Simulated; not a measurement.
Q: These are the eigenvalues of the occupied orbitals of an atom or ion with whole-number occupations (eV). All-electron calculation, scalar-relativistic Kohn-Sham, exchange-only r2SCAN, spin-polarised, spherical densities, finite nucleus; meta-GGA in the generalised Kohn-Sham scheme; Fermi nuclear charge, rms radius of each element as measured or else 0.836 A^(1/3) + 0.57 fm. Program: a radial shooting solver on a logarithmic mesh with Libxc functionals.

1s up: -110351.7
1s down: -110344.5
2s up: -25102.47
2s down: -25100.11
2p up: -22113.14
2p down: -22107.90
3s up: -9930.668
3s down: -9914.336
3p up: -9061.620
3p down: -9045.233

Which element is it, and in what charge state? The configuration may be excited. Open shells, if any, are filled with parallel spins first.

A: Z = 88, radium, charge +71: Ra71+ in [Ne] 3s2 3p5. The list shows which subshells hold electrons but not how many an open one holds; the 1s level, -4055.4 hartree, gives Z - s = 90.1 by -(Z - s)^2/2, which with screening and relativity narrows Z to a few neighbours, and the depths of the outer levels then fix element, charge and occupations together.

The run behind this took 0.1 s of wall time on one thread (processor not recorded).
